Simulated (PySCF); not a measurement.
Isomers of [C6H14P]+ (charge +1), from PBE0-D3(BJ)/def2-SVP geometry optimisation, gas phase in PySCF. One conformer each, no zero-point energy, no frequencies.

Task: Which is lowest in electronic energy at this level?
A. `[CH2:1]=[CH:2][PH2+:3][C:4]([CH3:5])([CH3:6])[CH3:7]` (charge +1) with C1–C2–P3–C4 117°: A = 3477, B = 1311, C = 1275 MHz, dipole 1.99 D
B. `[CH3:1][PH+:2]([CH3:3])[CH:4]1[CH2:5][CH2:6][CH2:7]1` (charge +1) with C1–P2–C4–C5 -66°, P2–C4–C5–C6 -139°, C4–C5–C6–C7 18°, C5–C6–C7–C4 -18°, P2–C4–C7–C6 139°: A = 3825, B = 1398, C = 1107 MHz, dipole 3.36 D
C. `[CH3:1][CH2:2][C@@H:3]1[C@H:4]([CH3:5])[P@H+:6]1[CH3:7]` (charge +1) with C1–C2–C3–C4 161°: A = 2405, B = 1692, C = 1114 MHz, dipole 2.88 D

Result: B. That is `C[PH+](C1CCC1)C`, 14.9 kcal/mol below the next.

| SMILES | mapped SMILES | E (Eh) | relative (kcal/mol) | relative (kJ/mol) | dipole about centre of mass (D) |
| --- | --- | --- | --- | --- | --- |
| C[PH+](C)C1CCC1 | [CH3:1][PH+:2]([CH3:3])[CH:4]1[CH2:5][CH2:6][CH2:7]1 | -577.49898 | 0.0 | 0.0 | 3.36 |
| CC[C@@H]1[C@H](C)[P@H+]1C | [CH3:1][CH2:2][C@@H:3]1[C@H:4]([CH3:5])[P@H+:6]1[CH3:7] | -577.47527 | 14.9 | 62.3 | 2.88 |
| C=C[PH2+]C(C)(C)C | [CH2:1]=[CH:2][PH2+:3][C:4]([CH3:5])([CH3:6])[CH3:7] | -577.47250 | 16.6 | 69.5 | 1.99 |

As drawn, the lowest has a four-membered ring, which the highest lacks.

Time and hardware: 3 timed runs behind this (PBE0-D3(BJ)/def2-SVP geometry optimisation; inputs of 21 atoms) took 83 s to 4.1 min of wall time each, on one thread of various Arm Neoverse and Intel Xeon processors. The hosts were shared with other jobs, which can slow a run.
